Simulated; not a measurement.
Reaction (formal hydrolysis of a C–O bond): `BNCOC` + H₂O → `BNCO` + CH₃OH

Computed with an electronic-structure code on PBE0-D4/def2-TZVP structures; ΔE is electronic, products minus reactants. CCSD(T)/CBS adds triple-zeta CCSD(T) − MP2 to the extrapolated MP2 energy (def2 sets, frozen cores). This one scheme is used for every species. DFT in def2-TZVPP. One conformer a species, not always the lowest.

```json
{"species": "`BNCOC`", "r2SCAN energy (Eh)": "-235.81710"}
{"species": "H₂O", "r2SCAN energy (Eh)": "-76.42320"}
{"species": "`BNCO`", "r2SCAN energy (Eh)": "-196.53161"}
{"species": "CH₃OH", "r2SCAN energy (Eh)": "-115.70575"}
```

**Question.** Work out ΔE.

**Answer.** ΔE = (-196.53161) + (-115.70575) − (-235.81710) − (-76.42320) = 0.00294 Eh = +0.08 eV. CCSD(T)/CBS gives +0.12 eV.

Largest T1 diagnostic among the species: 0.012.

In def2-TZVPP, CCSD(T) changes the Hartree–Fock value by +0.07 eV (the triples alone add +0.01 eV) and MP2 changes it by +0.09 eV. The D4 term adds +0.04 eV with B3LYP and +0.03 eV with PBE0; it sums over pairs of atoms, weighted by their polarisabilities, and B3LYP, whose exchange is more repulsive, gets the larger term.

B3LYP here is the variant with VWN-RPA as its local correlation; programs differ in this.

Wall times of runs on species here (3 to 13 atoms): PBE0-D4/def2-TZVPP single point (4 runs), 0.2 to 3.1 s each; CCSD(T)/def2-TZVPP single point (4 runs), 0.3 s to 4 min each. They ran on 2 to 4 threads of Arm Neoverse V1 (where recorded). Some hosts were shared, so the times are rough. The program was a development build.
